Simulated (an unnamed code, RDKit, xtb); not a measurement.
Molecule: PbH₄, charge 0, multiplicity 1. SMILES: [PbH4]

Atoms: Pb1, H2, H3, H4, H5. Bonds: Pb1-H2, Pb1-H3, Pb1-H4, Pb1-H5.

Optimised bond lengths (Å) and angles (degrees) at several levels: GFN1-xTB with xtb; GFN2-xTB with xtb; HF/def2-TZVP with the unnamed code; SVWN5/def2-TZVP with the unnamed code; PBE/def2-TZVP with the unnamed code; wB97X-V/def2-TZVP with the unnamed code.

| coordinate | GFN1-xTB | GFN2-xTB | HF/def2-TZVP | SVWN5/def2-TZVP | PBE/def2-TZVP | wB97X-V/def2-TZVP |
|---|---|---|---|---|---|---|
| Pb1-H2 | 1.703 | 1.721 | 1.747 | 1.753 | 1.768 | 1.742 |
| H2-Pb1-H3 | 109.5 | 109.5 | 109.5 | 109.5 | 109.5 | 109.5 |
